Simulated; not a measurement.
`C[S][SnH]([F])[Cl]` → `C[S][Sn][F]` + HCl at 298.15 K and 1 bar (stannylene formation by 1,1-elimination).

Gas-phase electronic energies from the program, PBE0-D4/def2-TZVP geometries. CCSD(T)/CBS is the MP2 limit (def2-TZVPP, def2-QZVPP) plus CCSD(T) − MP2 in def2-TZVPP, frozen cores. This one scheme is used for every species. Elements past krypton have def2 core potentials. For Sn outer-core shells are correlated without core-valence functions, which leaves a few kJ/mol of doubt a bond. Each species was taken in one conformer, which may not be the lowest.

| species | CCSD(T)/CBS energy (Eh) | H − E (kJ/mol) | S (J/(mol·K)) |
| --- | --- | --- | --- |
| `C[S][SnH]([F])[Cl]` | -1211.93328 | 153.7 | 396.3 |
| `C[S][Sn][F]` | -751.53065 | 125.6 | 344.1 |
| HCl | -460.38127 | 26.6 | 186.8 |

H − E and S are ideal-gas, rigid-rotor, harmonic terms from PBE0-D4/def2-TZVP, for one conformer and one mirror image of each species. 1 Eh = 2625.50 kJ/mol, R = 8.31446 J/(mol·K).

Task: By hand: ΔE, ΔH, ΔS and ΔG.

Result: ΔE = (-751.53065) + (-460.38127) − (-1211.93328) = 0.02136 Eh = 56.1 kJ/mol. Δ(H − E) = 125.6 + 26.6 − 153.7 = -1.5, so ΔH = 54.6 kJ/mol. ΔS = 344.1 + 186.8 − 396.3 = 134.6 J/(mol·K). ΔG = 54.6 − 298.15 × (134.6)/1000 = 14.5 kJ/mol.

Task: By hand: the equilibrium constant, and the temperature at which ΔG would vanish if ΔH and ΔS stayed fixed.

Result: log₁₀ K = −ΔG/(RT ln 10) = -2.5. ΔG = 0 at ΔH/ΔS = 406 K.

The number of gas molecules changes by +1, which sets the sign of ΔS. A doubt of 5 kJ/mol in ΔE shifts log₁₀ K by 0.9 here. Other conformers and mirror images would add mixing entropy, several J/(mol·K) or more a flexible species. Modes under 60 cm⁻¹, often nearly free rotors, make the harmonic entropy too high. These are equilibria of isolated gas molecules and say nothing of rates. Largest T1 diagnostic: 0.016 (customary marks: 0.02 for closed shells, 0.045 for open ones).

Wall times of runs on species here (2 to 9 atoms): CCSD(T)/def2-QZVPP single point, 0.95 s on 2 threads; PBE0-D4/def2-TZVPP single point (3 runs), 0.2 to 3.9 s each on 2 to 4 threads; MP2/def2-QZVPP single point (2 runs), 18 to 21 s each on 2 to 4 threads; PBE0-D4/def2-TZVP relaxation (3 runs), 0.65 to 59 s each on 2 to 4 threads; PBE0-D4/def2-TZVP vibrational analysis (3 runs), 1.5 s to 2.5 min each on 2 to 4 threads; CCSD(T)/def2-TZVPP single point (3 runs), 0.25 s to 4 min each on 2 to 4 threads. The processor wasn't recorded. The program was a development build.
